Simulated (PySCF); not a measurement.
BrCs, singlet, at a GFN2-xTB geometry (such geometries of metal compounds can be far from the true shape) (core potentials on Cs), with bond 2-1 at 1.8 times its length.

Here is a job for PySCF.
```python
from pyscf import gto, scf, mcscf, mrpt
import numpy

mol = gto.Mole()
mol.atom = '''
    Cs   -0.000000   -0.000000   -1.192498
    Br    0.000000    0.000000    4.327063
'''
mol.basis = 'def2-svp'
mol.ecp = {'Cs': 'def2-svp'}
mol.charge = 0
mol.spin = 0
mol.verbose = 4
mol.build()

mf = scf.RHF(mol)
mf.kernel()
mc = mcscf.CASCI(mf, 2, 2)
mc.fix_spin_(ss=0.0)
mc.kernel()
occ = numpy.linalg.eigvalsh(mc.fcisolver.make_rdm1(mc.ci, mc.ncas, mc.nelecas))[::-1]
ss = mc.fcisolver.spin_square(mc.ci, mc.ncas, mc.nelecas)[0]
print('natural occupations', occ.round(4), ' <S^2>', round(ss, 4))
e2 = mrpt.NEVPT(mc).kernel()
print('E(NEVPT2) = %.10f' % (mc.e_tot + e2))
```

Problem. What does this run give for the natural occupations of the active orbitals, nuclear repulsion energy, SCF-reference Mulliken (on the basis functions themselves) charges in atom order, NEVPT2 correction, number of basis functions?

Solution. 
| Item | Result |
|---|---|
| natural occupations of the active orbitals | 2.00, 0.00 |
| nuclear repulsion energy | 30.2000 Eh |
| SCF-reference Mulliken (on the basis functions themselves) charges in atom order | Cs1 0.86, Br2 -0.86 |
| NEVPT2 correction | -0.2945 Eh |
| number of basis functions | 56 |
